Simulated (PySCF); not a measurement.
Below is a simulated gas-phase Si 2p photoelectron spectrum of `CN(C)BO[Si](C)(C)C`.

Every computed line was given a Gaussian of 1.0 eV full width at half maximum and an area set by the number of equivalent atoms (split 2:1 within a doublet); the highest printed point is 100. Level of theory: delta-SCF UKS SCAN, pcX-2 on the ionised atom, pcseg-1 elsewhere, spin-free X2C in PySCF.

(binding energy (eV), intensity): (104.9, 0), (105.0, 0), (105.1, 1), (105.2, 2), (105.3, 3), (105.4, 6), (105.5, 10), (105.6, 16), (105.7, 23), (105.8, 33), (105.9, 45), (106.0, 58), (106.1, 71), (106.2, 83), (106.3, 92), (106.4, 98), (106.5, 100), (106.6, 99), (106.7, 94), (106.8, 88), (106.9, 79), (107.0, 70), (107.1, 60), (107.2, 50), (107.3, 40), (107.4, 32), (107.5, 24), (107.6, 17), (107.7, 12), (107.8, 8), (107.9, 5), (108.0, 3), (108.1, 2), (108.2, 1), (108.3, 0), (108.4, 0), (108.5, 0)

Q: How many maxima does the curve show, and how many computed lines lie under it?

A: The curve has 1 maximum (at 106.5 eV). Under it lie 2 lines from 1 inequivalent silicon site, drawn as a 2p3/2, 2p1/2 pair. At this width some lines have no maximum of their own.

Q: Decompose the envelope and assign each component. Numbering: `[CH3:1][N:2]([CH3:3])[BH:4][O:5][Si:6]([CH3:7])([CH3:8])[CH3:9]`.

A: 
```json
{"position (eV)": "106.38", "relative area": "0.67", "line": "Si 2p3/2", "atoms": "Si6", "environment": "oxygen-bound silicon"}
{"position (eV)": "107.01", "relative area": "0.33", "line": "Si 2p1/2", "atoms": "Si6", "environment": "oxygen-bound silicon"}
```

Shake-up satellites, vibrational structure and lifetime widths aren't simulated. For 2p shells one spin-free hole was relaxed; a mean-field spin–orbit operator and the ground-state splitting of the three 2p orbitals were then diagonalised within the shell. The shell's mean is (2 × 2p3/2 + 2p1/2)/3, and the degeneracies 2j + 1 give areas of 2:1. 2p1/2 minus 2p3/2 (ligand field included): Si 0.63 eV. Geometry: PBE0-D3(BJ)/def2-SVP, one conformer, isolated molecule.

The run took 4.4 min of wall time on one thread of an Arm Neoverse N1, no GPU (shared host), and the process peaked at 1.1 GiB of memory.

The values belong to the conformer `[CH3:1][N:2]([CH3:3])[BH:4][O:5][Si:6]([CH3:7])([CH3:8])[CH3:9]`: C1–N2–B4–O5 0°, N2–B4–O5–Si6 180°, B4–O5–Si6–C7 97°.
